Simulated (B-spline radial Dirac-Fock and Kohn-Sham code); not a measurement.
## Photoelectron lines of Cf²⁺ at 297 eV

System: the Cf²⁺ ion in the configuration [Rn] 5f10.

These are calculated numbers from a B-spline atomic structure program; the model is the independent-particle Dirac-Slater model, thresholds from Dirac-Fock. The asymmetry parameter β is from the dipole term alone. Kinetic energies are from the vacuum level. Open shells are spread statistically over j, without multiplet splitting.

```tsv
subshell	electrons	binding (eV)	kinetic (eV)	σ (kb)	β
O3 (5p3/2)	4	278.8	18.22	294	-0.57
O4 (5d3/2)	4	160.6	136.4	118	0.53
O5 (5d5/2)	6	148.1	148.9	166	-0.28
O6 (5f5/2)	4.29	22.79	274.2	57.0	-0.83
O7 (5f7/2)	5.71	21.06	275.9	87.5	-0.71
P1 (6s)	2	78.99	218.0	21.3	0.40
P2 (6p1/2)	2	53.61	243.4	21.5	0.33
P3 (6p3/2)	4	39.96	257.0	50.2	-0.12
```

Branching ratios of the spin-orbit partners (statistical value in brackets): 5d 1.41 (1.50), 5f 1.53 (1.33), 6p 2.33 (2.00).
